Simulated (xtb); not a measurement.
The xtb input:
```
$ xtb mol.xyz --gfn 0 --ohess --json

# file mol.xyz
11

Si     1.84434748     0.77811444    -0.03231500
Si     0.16416537    -0.81270586    -0.09228709
Si    -1.99843538    -0.01529745     0.11893695
H      3.19901703     0.23312390    -0.14758428
H      1.70184530     1.75355602    -1.11706786
H      1.81606434     1.54371778     1.21735150
H      0.41379658    -1.82450880     0.94977864
H      0.27643206    -1.59248980    -1.33779706
H     -2.32028977     0.95246609    -0.93389650
H     -2.19373438     0.68155636     1.39358787
H     -3.03421581    -1.04897755     0.05493974
```

Question: Estimate the zero-point energy that GFN0-xTB in xtb returns for this input.

Answer: 35.5 kcal/mol. The optimisation ends on a saddle point, not a minimum: two modes are imaginary (about 70i and 51i cm⁻¹), and the zero-point energy leaves them out.

Question: Predict the total energy at the end of the optimisation from GFN0-xTB.

Answer: -9.9381 Eh
